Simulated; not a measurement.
`[SH][GaH][CH2][SbH2]` + `C[SiH]([AlH2])[SiH3]` → `C[SiH]([AlH2])[SbH2]` + `[SiH3][CH2][GaH][SH]`  (redistribution)

Gas-phase electronic energies from the program, PBE0-D4/def2-TZVP geometries. CCSD(T)/CBS is the MP2 limit (def2-TZVPP, def2-QZVPP) plus CCSD(T) − MP2 in def2-TZVPP, frozen cores. Functionals use def2-TZVPP. B3LYP here is the variant with VWN-RPA as its local correlation; programs differ in this. Elements past krypton have def2 core potentials. For Ga, Sb outer-core shells are correlated without core-valence functions, which leaves a few kJ/mol of doubt a bond. Scalar relativity is left out up to krypton. One conformer a species, not always the lowest.

| level | ΔE (kJ/mol) | difference from CCSD(T)/CBS |
| --- | --- | --- |
| PBE0-D4 | -72.5 | -3.0 |
| B3LYP-D4 | -65.9 | 3.6 |
| ωB97M-V | -75.0 | -5.5 |
| B2PLYP | -65.2 | 4.3 |
| PBE0 | -70.6 | -1.1 |
| HF/def2-TZVPP | -53.5 | 16.0 |
| CCSD/def2-TZVPP | -61.3 | 8.2 |
| HF/def2-QZVPP | -53.3 | 16.2 |
| MP2/def2-QZVPP | -74.8 | -5.3 |
| HF/CBS(def2) | -53.3 | 16.2 |
| CCSD(T)/CBS | -69.5 | 0 |

Largest T1 diagnostic among the species: 0.014.

The D4 term adds −3.6 kJ/mol with B3LYP and −1.9 kJ/mol with PBE0; it sums over pairs of atoms, weighted by their polarisabilities, and B3LYP, whose exchange is more repulsive, gets the larger term. In def2-TZVPP, CCSD(T) changes the Hartree–Fock value by −10.3 kJ/mol (the triples alone add −2.5 kJ/mol) and MP2 changes it by −18.0 kJ/mol.

CCSD(T)/CBS has its own doubt, a few kJ/mol and more with outer-core shells, so smaller differences from it don't rank the levels.

Wall-clock times of runs on species here (10 to 13 atoms): PBE0-D4/def2-TZVPP single point (4 runs), 3.6 to 6 s each; B97M-V/def2-TZVPP single point (3 runs), 11 to 16 s each; PBE0-D4/def2-TZVP relaxation (4 runs), 29 s to 2.9 min each; PBE0-D4/def2-TZVP vibrational analysis (3 runs), 2.9 to 4.4 min each. They ran on 4 threads of various AMD EPYC and Arm Neoverse processors. The hosts were shared with other jobs. The program was a development build.
